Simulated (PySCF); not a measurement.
A GIAO shielding run with PySCF (density fitting, scalar relativity only through the core potential, gas phase) on [RuCp(CO)2(C2H2)]+ (SMILES [O+]#[C-]->[Ru+2]12345(<-[C-]#[O+])(<-[CH]#[CH]->1)<-[cH]1[cH]->2[cH]->3[cH-]->4[cH]->51):

```
$ OMP_NUM_THREADS=1 python probes_run.py task.json out

{"job": {"kind": "nmr", "xc": "wB97X-D", "basis": {"default": "pcSseg-1", "Ru": "def2-TZVP"}, "pop": false}, "charge": 1, "multiplicity": 1}
Ru     0.079377     0.218428    -0.406044
C      0.330003    -1.187318     1.330606
C     -0.990518    -0.630539     1.380907
C     -0.870424     0.773666     1.535040
C      0.525776     1.105848     1.550956
C      1.258630    -0.121844     1.456664
H      0.575246    -2.244537     1.234948
H     -1.922465    -1.191962     1.322857
H     -1.696087     1.480443     1.623896
H      0.950053     2.098972     1.694607
H      2.344674    -0.219049     1.474035
C      1.644502     0.542752    -1.421980
O      2.604412     0.736246    -1.995179
C     -0.750045     1.658469    -1.315124
O     -1.257259     2.539725    -1.818458
C     -0.089961    -1.517536    -1.787882
C     -1.221172    -0.999280    -1.734487
H      0.693844    -2.201413    -2.089261
H     -2.271345    -0.847590    -1.951501
```

Hardware: 1 thread of an Intel Xeon, shared host. The job also computes ring-centre shieldings.

Task: How large is the calculation?

Result: 92 electrons, 262 basis functions and 1398 auxiliary functions.

Task: How long does it take, and how much memory does it need?

Result: 2.4 min of wall time, with 18 SCF cycles and 8 response iterations; peak memory 1.7 GiB. Times on a shared host scatter by some tens of per cent.

Task: And these other runs on the same molecule and hardware: GIAO shielding at PBE0/pcSseg-1 (def2-TZVP on Ru)?

Result: PBE0/pcSseg-1 (def2-TZVP on Ru): 262 functions, 2.7 min.
